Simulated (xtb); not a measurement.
Someone meant to run GFN2-xTB (xtb 6.7.1) on C4H12N (SMILES CC[NH2+]CC), charge +1, singlet, geometry from GFN2-xTB.

Here is a job for xtb.
```
$ xtb mol.xyz --gfn 2 --chrg 1 --uhf 0 --json

# file mol.xyz
18

C     2.32118577    0.48145458    0.31698878
C     0.96756250   -0.17322352    0.51847328
N     0.08849413    0.08751644   -0.65705893
C    -1.25486981   -0.56366406   -0.60952128
C    -2.15389824    0.08556691    0.42568360
H     2.82837580    0.08491368   -0.55958623
H     2.95005381    0.28265233    1.17969692
H     2.22997426    1.56038370    0.21639354
H     1.07575142   -1.25364395    0.62804078
H     0.48229329    0.22374059    1.41004296
H    -0.04377017    1.10424493   -0.74172856
H     0.59069458   -0.22438923   -1.49748750
H    -1.70677435   -0.47369107   -1.59925128
H    -1.11223351   -1.62257605   -0.38810757
H    -3.14459500   -0.35452648    0.35870007
H    -1.79437736   -0.07388486    1.43770990
H    -2.25473300    1.15335782    0.24524340
```

The log (banner, timings and long lists left out):

```
########################################################################
[ERROR] Program stopped due to fatal error
-2- reading geometry input 'mol.xyz' failed
-1- Error: Atom number missmatch in xyz file
 --> mol.xyz:1:1-2
  |
1 | 18
  | ^^ found 17 atoms in input
  |
########################################################################
```

Question: What went wrong, and how is it mended?

Answer: The first line of the XYZ file counts one atom too many. The program stops before any SCF cycle: `-1- Error: Atom number missmatch in xyz file`. Mend: give the true count.
```diff
 # file mol.xyz
-18
+17
```
The mended run converges to -17.18230 Eh.
